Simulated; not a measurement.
Reactions of `OB(O)[SiH2]F`.

Isolated molecules relaxed with PBE0-D4/def2-TZVP; ΔE leaves out vibrations. CBS: MP2 limit from def2 TZ/QZ plus the TZ coupled-cluster correction, frozen cores. This one scheme is used for every species. Functionals use def2-TZVPP. Elements past krypton have def2 core potentials. For Se, Te outer-core shells are correlated without core-valence functions, which leaves a few kJ/mol of doubt a bond. Scalar relativity is left out up to krypton. One conformer a species, not always the lowest.

```json
{"reaction": "`OB(O)[SiH2]F` + `FC(F)(F)[SeH]` → `OB(O)[Se]C(F)(F)F` + `F[SiH3]`", "PBE-D4 (kJ/mol)": "-76", "PBE0-D4 (kJ/mol)": "-81", "CCSD(T)/CBS(def2) (kJ/mol)": "-87"}
{"reaction": "`OB(O)[SiH2]F` + `CSS` → `CSSB(O)O` + `F[SiH3]`", "PBE-D4 (kJ/mol)": "-91", "PBE0-D4 (kJ/mol)": "-95", "CCSD(T)/CBS(def2) (kJ/mol)": "-98"}
{"reaction": "`OB(O)[SiH2]F` + `O=C/C=C\\O` → `O[B-]1(O)OC=CC=[O+]1` + `F[SiH3]`", "PBE-D4 (kJ/mol)": "-92", "PBE0-D4 (kJ/mol)": "-107", "CCSD(T)/CBS(def2) (kJ/mol)": "-116"}
{"reaction": "`OB(O)[SiH2]F` + `O[SiH2]F` → `F[SiH2]O[SiH2]F` + `OBO`", "PBE-D4 (kJ/mol)": "-135", "PBE0-D4 (kJ/mol)": "-146", "CCSD(T)/CBS(def2) (kJ/mol)": "-162"}
{"reaction": "`OB(O)[SiH2]F` + `O[SiH](O)F` → `O[SiH](F)O[SiH2]F` + `OBO`", "PBE-D4 (kJ/mol)": "-136", "PBE0-D4 (kJ/mol)": "-146", "CCSD(T)/CBS(def2) (kJ/mol)": "-162"}
{"reaction": "`OB(O)[SiH2]F` + `CC(O)F` → `CC(O)(F)[SiH2]F` + `OBO`", "PBE-D4 (kJ/mol)": "2", "PBE0-D4 (kJ/mol)": "3", "CCSD(T)/CBS(def2) (kJ/mol)": "-4"}
{"reaction": "`OB(O)[SiH2]F` + `FC(F)(F)S` → `OB(O)SC(F)(F)F` + `F[SiH3]`", "PBE-D4 (kJ/mol)": "-79", "PBE0-D4 (kJ/mol)": "-83", "CCSD(T)/CBS(def2) (kJ/mol)": "-88"}
{"reaction": "`OB(O)[SiH2]F` + `CN[SiH3]` → `CN([SiH3])[SiH2]F` + `OBO`", "PBE-D4 (kJ/mol)": "-97", "PBE0-D4 (kJ/mol)": "-103", "CCSD(T)/CBS(def2) (kJ/mol)": "-116"}
{"reaction": "`OB(O)[SiH2]F` + `CC[TeH]` → `CC[Te]B(O)O` + `F[SiH3]`", "PBE-D4 (kJ/mol)": "-60", "PBE0-D4 (kJ/mol)": "-63", "CCSD(T)/CBS(def2) (kJ/mol)": "-72"}
{"reaction": "`OB(O)[SiH2]F` + H–F → `OB(O)F` + `F[SiH3]`", "PBE-D4 (kJ/mol)": "-151", "PBE0-D4 (kJ/mol)": "-160", "CCSD(T)/CBS(def2) (kJ/mol)": "-165"}
```

Largest T1 diagnostic: 0.018, for `O=C/C=C\O`.

Wall times of runs on species here (2 to 13 atoms): PBE-D4/def2-TZVPP single point (23 runs), 0.2 to 11 s each on 2 to 4 threads, plus one NVIDIA H100 GPU for 4 of the runs; PBE0-D4/def2-TZVPP single point (23 runs), 0.15 to 10 s each on 2 to 4 threads, plus one NVIDIA H100 GPU for 4 of the runs; CCSD(T)/def2-TZVPP single point (23 runs), 0.25 s to 6.9 min each on 2 to 4 threads, plus one NVIDIA H100 GPU for 5 of the runs; PBE0-D4/def2-TZVP vibrational analysis (16 runs), 1.2 s to 4 min each on 2 to 4 threads. They ran on various AMD EPYC, Arm Neoverse and Intel Xeon processors (where recorded). Some hosts and some GPUs were shared with other jobs. The program was a development build.
